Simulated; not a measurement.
A nucleus of charge 93.2 with 91 electrons, configuration [Rn] 5f5.

Calculated with a radial shooting solver on a logarithmic mesh with Libxc functionals: Dirac Kohn-Sham, BLYP, spin-unpolarised, spherical densities, point nucleus; open shells fill j = l - 1/2 first.

Energy parts (Ry):
| part | energy |
|---|---|
| total | -58082.6468 |
| kinetic | 71820.5624 |
| electron-nucleus | -150451.7826 |
| Hartree | 21531.6645 |
| exchange-correlation | -983.0911 |

Orbitals (lengths in bohr, moments of r in powers of bohr; r(90%) holds 90 % of the orbital's charge):
1s1/2: occ. 2; eigenvalue (Ry) -8789.576; <1/r> 126.1; r(90%) 0.0248; <r^4> 1.821e-07; small-component weight 1.32e-01
2s1/2: occ. 2; eigenvalue (Ry) -1650.275; <1/r> 31.93; r(90%) 0.0877; <r^4> 0.00002457; small-component weight 3.11e-02
2p1/2: occ. 2; eigenvalue (Ry) -1591.549; <1/r> 31.80; r(90%) 0.0759; <r^4> 0.00001402; small-component weight 3.12e-02
2p3/2: occ. 4; eigenvalue (Ry) -1291.165; <1/r> 23.13; r(90%) 0.0897; <r^4> 0.00002708; small-component weight 2.62e-02
3s1/2: occ. 2; eigenvalue (Ry) -418.9453; <1/r> 11.59; r(90%) 0.213; <r^4> 0.0008740; small-component weight 1.07e-02
3p1/2: occ. 2; eigenvalue (Ry) -392.3477; <1/r> 11.48; r(90%) 0.205; <r^4> 0.0007404; small-component weight 1.06e-02
3p3/2: occ. 4; eigenvalue (Ry) -322.8941; <1/r> 9.184; r(90%) 0.231; <r^4> 0.001195; small-component weight 9.17e-03
3d3/2: occ. 4; eigenvalue (Ry) -281.1751; <1/r> 9.088; r(90%) 0.207; <r^4> 0.0007541; small-component weight 9.07e-03
3d5/2: occ. 6; eigenvalue (Ry) -267.1954; <1/r> 8.632; r(90%) 0.214; <r^4> 0.0008643; small-component weight 8.70e-03
4s1/2: occ. 2; eigenvalue (Ry) -108.2040; <1/r> 4.967; r(90%) 0.449; <r^4> 0.01764; small-component weight 3.90e-03
4p1/2: occ. 2; eigenvalue (Ry) -96.19431; <1/r> 4.850; r(90%) 0.452; <r^4> 0.01792; small-component weight 3.79e-03
4p3/2: occ. 4; eigenvalue (Ry) -77.96725; <1/r> 4.062; r(90%) 0.503; <r^4> 0.02767; small-component weight 3.23e-03
4d3/2: occ. 4; eigenvalue (Ry) -58.96264; <1/r> 3.884; r(90%) 0.510; <r^4> 0.02883; small-component weight 3.02e-03
4d5/2: occ. 6; eigenvalue (Ry) -55.62697; <1/r> 3.724; r(90%) 0.526; <r^4> 0.03248; small-component weight 2.88e-03
4f5/2: occ. 6; eigenvalue (Ry) -30.63154; <1/r> 3.462; r(90%) 0.532; <r^4> 0.03391; small-component weight 2.54e-03
4f7/2: occ. 8; eigenvalue (Ry) -29.75261; <1/r> 3.402; r(90%) 0.540; <r^4> 0.03592; small-component weight 2.48e-03
5s1/2: occ. 2; eigenvalue (Ry) -24.85658; <1/r> 2.211; r(90%) 0.918; <r^4> 0.3142; small-component weight 1.27e-03
5p1/2: occ. 2; eigenvalue (Ry) -20.15538; <1/r> 2.097; r(90%) 0.962; <r^4> 0.3765; small-component weight 1.17e-03
5p3/2: occ. 4; eigenvalue (Ry) -15.77369; <1/r> 1.803; r(90%) 1.08; <r^4> 0.5885; small-component weight 9.74e-04
5d3/2: occ. 4; eigenvalue (Ry) -8.92371; <1/r> 1.579; r(90%) 1.23; <r^4> 0.9961; small-component weight 7.76e-04
5d5/2: occ. 6; eigenvalue (Ry) -8.27500; <1/r> 1.518; r(90%) 1.27; <r^4> 1.140; small-component weight 7.32e-04
5f5/2: occ. 5; eigenvalue (Ry) -1.23668; <1/r> 0.9558; r(90%) 2.32; <r^4> 14.11; small-component weight 3.17e-04
5f7/2: occ. 0; eigenvalue (Ry) -1.16817; <1/r> 0.9267; r(90%) 2.41; <r^4> 16.52; small-component weight 3.00e-04
6s1/2: occ. 2; eigenvalue (Ry) -4.58880; <1/r> 0.9240; r(90%) 2.05; <r^4> 7.802; small-component weight 3.03e-04
6p1/2: occ. 2; eigenvalue (Ry) -3.24175; <1/r> 0.8150; r(90%) 2.33; <r^4> 12.84; small-component weight 2.40e-04
6p3/2: occ. 4; eigenvalue (Ry) -2.54702; <1/r> 0.6922; r(90%) 2.69; <r^4> 22.62; small-component weight 1.81e-04

The highest occupied level is 5f5/2 at -16.826 eV. Summed over all electrons, <r^2> = 56.36 bohr^2, which gives a Langevin (diamagnetic) susceptibility term of -44.6 x 10^-6 cm^3/mol.

Cost: the run behind this needed 0.2 s (wall time) on one thread (processor not recorded).
